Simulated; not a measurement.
Reactions of C2H9AlSi2, SMILES `C[SiH2][Al]1[CH2][SiH2]1`.

Gas-phase electronic energies from the program, PBE0-D4/def2-TZVP geometries. CCSD(T)/CBS is the MP2 limit (def2-TZVPP, def2-QZVPP) plus CCSD(T) − MP2 in def2-TZVPP, frozen cores. DFT in def2-TZVPP. def2 core potentials past Kr. For Ge, Te outer-core shells are correlated without core-valence functions, which leaves a few kJ/mol of doubt a bond. Scalar relativity is left out up to krypton. Each species was taken in one conformer, which may not be the lowest.

```csv
reaction,CCSD(T)/CBS(def2) (eV)
`C[SiH2][Al]1[CH2][SiH2]1` + `[SiH3][TeH]` → `C[SiH2][Te][SiH3]` + `[CH2]1[AlH][SiH2]1`,-0.61
`C[SiH2][Al]1[CH2][SiH2]1` + `O[SiH2]F` → `C[SiH2][SiH2]O` + `[F][Al]1[CH2][SiH2]1`,0.00
`C[SiH2][Al]1[CH2][SiH2]1` + `C[SiH]1B[SiH2]1` → `C[SiH2][SiH]1B[SiH2]1` + `[CH3][Al]1[CH2][SiH2]1`,?
`C[SiH2][Al]1[CH2][SiH2]1` + `N[PH][AlH2]` → `C[SiH2]N[PH][AlH2]` + `[CH2]1[AlH][SiH2]1`,-0.47
`C[SiH2][Al]1[CH2][SiH2]1` + `OC(F)(F)F` → `C[SiH2]OC(F)(F)F` + `[CH2]1[AlH][SiH2]1`,-0.86
`C[SiH2][Al]1[CH2][SiH2]1` + `N[BH][GeH3]` → `[GeH3][Al]1[CH2][SiH2]1` + `C[SiH2]BN`,?
`C[SiH2][Al]1[CH2][SiH2]1` + `C1=NC1` → `C[SiH2]C1C=N1` + `[CH2]1[AlH][SiH2]1`,0.19
```

(1) Fill in the missing values. (Estimate.)

Largest T1 diagnostic: 0.015, for `C[SiH2][SiH]1B[SiH2]1`.

## Answers

(1) Computed: `C[SiH2][Al]1[CH2][SiH2]1` + `C[SiH]1B[SiH2]1` → `C[SiH2][SiH]1B[SiH2]1` + `[CH3][Al]1[CH2][SiH2]1`: -0.11 eV; `C[SiH2][Al]1[CH2][SiH2]1` + `N[BH][GeH3]` → `[GeH3][Al]1[CH2][SiH2]1` + `C[SiH2]BN`: -0.10 eV.

Wall-clock times of runs on species here (6 to 14 atoms): PBE0-D4/def2-TZVPP single point (19 runs), 1.1 to 9.5 s each on 2 to 4 threads, plus one NVIDIA H100 GPU for one of the runs; CCSD(T)/def2-TZVPP single point (19 runs), 8.5 s to 17 min each on 2 to 4 threads, plus one NVIDIA H100 GPU for one of the runs. They ran on various AMD EPYC, Arm Neoverse and Intel Xeon processors (where recorded). Some hosts and some GPUs were shared with other jobs. The program was a development build.
